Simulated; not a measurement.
Harmonic frequencies (cm⁻¹) at PBE0-D4/def2-TZVP from the program: 110, 386, 546, 770, 795, 929, 992, 1070, 1194, 1308, 1398, 1452, 1468, 2543, 3036, 3096, 3136, 3887.

Each molecule was computed in one conformer, which needn't be the lowest.

Task: Which molecule is it?
A. `BCO`
B. `BSC`
C. `FB(Cl)O[SiH3]`
D. `CBO`

Result: D.

Wall-clock times of runs on species here: PBE0-D4/def2-TZVP vibrational analysis (4 runs), 39 s to 3.7 min each. They ran on 2 threads of Arm Neoverse V2 (where recorded). Some shared hosts; development build.
